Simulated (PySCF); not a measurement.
Identify the unknown among the candidates.

| technique | computed result |
| --- | --- |
| Rotational structure | rotational constants A, B, C: 8.723, 0.836, 0.777 GHz [PBE0-D3(BJ)/def2-SVP] |
| UV, strongest line | among the 10 lowest singlet transitions: S4 at 8.22 eV (151 nm, f = 0.099) [TDDFT CAM-B3LYP/def2-SVPD] |
| 13C NMR | chemical shifts (computed TMS as zero) by class: 187.0 (1 C), 83.5 (1 C), 38.5 (1 C) ppm [GIAO CAM-B3LYP/pcSseg-2] |
| UV, first state | lowest singlet excitation: 5.93 eV (209 nm, f = 0.000) [TDDFT CAM-B3LYP/def2-SVPD] |
| Polarisability | 69.7 au [CAM-B3LYP/def2-SVPD] |
| 1H NMR | chemical shifts (computed TMS as zero) by class: 4.79 (3 H), 4.61 (2 H), 2.81 (2 H) ppm [GIAO CAM-B3LYP/pcSseg-2] |

Electronic properties: PySCF, gas phase, density fitting. Levels stand in brackets. Geometry: PBE0-D3(BJ)/def2-SVP, one conformer, isolated molecule. NMR classes are plain means over equivalent atoms (diastereotopic ones count apart unless rotation or inversion swaps them), as if these changed places fast.

Question: Which candidate is it?
A. `FC[SiH]1OCCO1`
B. `[SiH3]C[C@@H]1COCC[SiH2]1`
C. `O=C(CCF)O[SiH3]`
D. `[SiH3]O[C@H]1COCC[SiH2]1`

Answer: C. It is `O=C(CCF)O[SiH3]`. Numbering: `[O:1]=[C:2]([CH2:3][CH2:4][F:5])[O:6][SiH3:7]`. Its formula, C3H7FO2Si, gives 1 degree of unsaturation: 0 rings and 1 π bond in the structure found. 3 carbons fall into 3 classes; from least to most shielded: carbonyl carbon [C2] (187.0 ppm), sp3 C–F carbon [C4] (83.5 ppm), sp3 carbon next to a carbonyl [C3] (38.5 ppm). Hydrogen classes from least to most shielded: 3 H on an oxygen-bound silicon, Si7 (4.79 ppm), 2 H on an sp3 C–F carbon, C4 (4.61 ppm), 2 H on an sp3 carbon next to a carbonyl, C3 (2.81 ppm). The optimised geometry has point group Cs and is an asymmetric top.

The others, at the same levels:
- `FC[SiH]1OCCO1` fails: its computed lowest singlet excitation is 7.07 eV (175 nm, f = 0.004) (against 5.93 eV), strongest line among the 10 lowest singlet transitions is S9 at 8.72 eV (142 nm, f = 0.068) (against S4 at 8.22 eV) and static isotropic polarisability is 64.9 au (against 69.7 au).
- `[SiH3]O[C@H]1COCC[SiH2]1` fails: it has 12 hydrogens where the 1H data count 7; its computed lowest singlet excitation is 6.40 eV (194 nm, f = 0.002) (against 5.93 eV), strongest line among the 10 lowest singlet transitions is S5 at 7.60 eV (163 nm, f = 0.033) (against S4 at 8.22 eV) and static isotropic polarisability is 106.2 au (against 69.7 au).
- `[SiH3]C[C@@H]1COCC[SiH2]1` fails: it has 14 hydrogens where the 1H data count 7; its computed lowest singlet excitation is 7.14 eV (174 nm, f = 0.010) (against 5.93 eV), strongest line among the 10 lowest singlet transitions is S6 at 7.93 eV (156 nm, f = 0.054) (against S4 at 8.22 eV) and static isotropic polarisability is 115.4 au (against 69.7 au).

Each candidate is one conformer, not necessarily the lowest. Dipoles, sizes and rotational constants follow the conformer. The torsions of the flexible species, by atom-mapped SMILES:
- `[O:1]=[C:2]([CH2:3][CH2:4][F:5])[O:6][SiH3:7]`: O1–C2–C3–C4 0°, C2–C3–C4–F5 180°, O1–C2–O6–Si7 0°

The conformers of `FC[SiH]1OCCO1`, `[SiH3]O[C@H]1COCC[SiH2]1` and `[SiH3]C[C@@H]1COCC[SiH2]1` aren't listed.

Wall-clock times: PBE0-D3(BJ)/def2-SVP geometry optimisation (14 atoms), 48 s; CAM-B3LYP/pcSseg-2 NMR shielding (14 atoms), 2.3 min; TDDFT CAM-B3LYP/def2-SVPD (4 runs, 14 to 22 atoms), 3.9 to 9.9 min each. They ran on one thread of Arm Neoverse N1 or Arm Neoverse V1. Each time covers all that its run computed. The hosts were shared with other jobs.
